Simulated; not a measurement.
Ideal-gas functions of `C1=C[Se]C1` at 500 K and 1 bar, from a frequency run at PBE0-D4/def2-TZVP.

Molar mass 119.02 g/mol, point group Cs (symmetry number 1), electronic degeneracy 1, moments of inertia 42.259, 108.302, 147.316 u Å². Harmonic wavenumbers (cm⁻¹, unscaled): 352, 493, 612, 662, 802, 844, 924, 995, 1065, 1072, 1153, 1285, 1438, 1634, 3093, 3156, 3190, 3244.

Use S(trans) = R[1.5 ln M + 2.5 ln T − 1.1517]; rotational temperatures θ = 24.2544 K / I; S(rot) = R[ln(√π/σ · √(T³/θAθBθC)) + 1.5]; for each mode x = 1.438777 ν̃/T, S = R[x/(eˣ − 1) − ln(1 − e⁻ˣ)] and H = RT x/(eˣ − 1); 1 cm⁻¹ = 0.0119627 kJ/mol; R = 8.31446 J/(mol·K).

Question: By hand: the entropy, in J/(mol·K).

Answer: Translation 179.2. Rotation: θ = 0.5739, 0.224, 0.1646 K, giving 110.8. Vibration, mode by mode: 8.55, 6.07, 4.61, 4.11, 2.99, 2.72, 2.27, 1.93, 1.64, 1.62, 1.34, 0.99, 0.69, 0.43, 0.01, 0.01, 0.01, 0.01, in all 40.0. Electronic 0.0. Sum 330.0 J/(mol·K).

Question: By hand: H − E and G − E in kJ/mol, counted from the electronic energy.

Answer: Zero-point energy ½ × 26014 × 0.0119627 = 155.6; thermal vibration 13.4; translation, rotation and pV give 4 RT = 16.6. H − E = 185.6 kJ/mol, and G − E = 185.6 − 500 × 330.0/1000 = 20.6 kJ/mol.

Vibration gives 12 % of the entropy.

Wall-clock times of runs on this molecule (8 atoms): PBE0-D4/def2-TZVP relaxation, 24 s; PBE0-D4/def2-TZVP vibrational analysis, 2.3 min. They ran on 2 threads of Arm Neoverse V2. The hosts were shared with other jobs. The program was a development build.
